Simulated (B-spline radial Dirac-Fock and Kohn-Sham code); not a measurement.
Auger decay of the N5 hole in Bk³⁺

System: berkelium as Bk³⁺ in the configuration [Rn] 5f8, inside a Watson sphere of charge -3 and radius 2.7 Å (a model of the Madelung potential; inside it an electron's potential energy is raised by 16.0 eV).

The computed values come from a radial B-spline solver: one-electron (LDA, Dirac) transition rates at Dirac-Fock energies. Kinetic energies are configuration averages from the vacuum level; the two-hole energies are estimated from single-hole states.

```
transition  kinetic energy (eV)  width (meV)  share (%)
   N5-N7O2                31.08          931       14.3
   N5-N7O3                111.0          827       12.7
   N5-N6O5                225.3          748       11.5
   N5-N7O4                228.0          822       12.6
   N5-N7O5                240.4         1440       22.2
   N5-N7P1                313.4          172        2.6
   N5-N7P2                339.7          152        2.3
   N5-N7P3                354.6          124        1.9
   N5-O4O5                606.0          115        1.8
   N5-O5O5                618.1          128        2.0
```

Coster-Kronig rates are the weakest part of this model and often come out 1.5 to 2.5 times too large. The listed channels hold 84 % of the non-radiative rate. Summed by principal shells, of 6.52 eV in all: NNO 78.6 %, NOO 12.9 %, NNP 7.5 %, NOP 1.0 %.
